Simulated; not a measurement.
Values are calculated unless marked as measured or tabulated.
Db4+, configuration [Rn] 5f13 6d2 (not the ground configuration). Code: a radial shooting solver on a logarithmic mesh with Libxc functionals. Model: non-relativistic Kohn-Sham, PBE, spin-polarised, spherical densities, point nucleus; open shells are filled with parallel spins first (spin-orbit coupling, left out, can overturn this in heavy ions); relativity is left out, which matters for an element this heavy.

Normalised radial functions P(r) = r R(r), r in bohr:

```
   r/bohr * 6p up, o 6p down, + 6d down (the largest magnitude, 0.943, reaches the edge; | marks zero, & curves that meet)
0.0008721                             &
 0.001172                             &
 0.001589                             &
 0.002136                             &
 0.002895                             &
 0.003893                             &
 0.005276                             +&
 0.007093                             +&
 0.009613                             + &
  0.01292                             +  &
  0.01752                             |+  &
  0.02355                             |+   &
  0.03166                             | +  &
  0.04291                             |   &
  0.05769                             &    +
  0.07819                        &    |     +
   0.1051                     &       |   +
   0.1425                          o*+|
   0.1915                      +      |      &
   0.2596                      +      |         &
    0.349                            &|+
    0.473               &             |         +
    0.636                   &         |         +
   0.8619                          +  |          &
    1.159           +                 |                          &
    1.558     +                       |                         &
    2.111         +                   |              &
    2.839                 +           |    &
    3.847                         +   |&
    5.173                            +&
```

6p up: eigenvalue -73.849 eV, 4 radial nodes at r = 0.0568, 0.154, 0.342, 0.743 bohr, <r> = 1.46 bohr, 90 % of the charge inside 2.07 bohr. 6p down: eigenvalue -72.276 eV, 4 radial nodes at r = 0.0568, 0.154, 0.342, 0.743 bohr, <r> = 1.45 bohr, 90 % of the charge inside 2.07 bohr. 6d down (empty): eigenvalue -40.734 eV, 3 radial nodes at r = 0.133, 0.339, 0.813 bohr, <r> = 1.86 bohr, 90 % of the charge inside 2.72 bohr.

Cost: the run behind this took 0.38 s of wall time on one thread (processor not recorded).
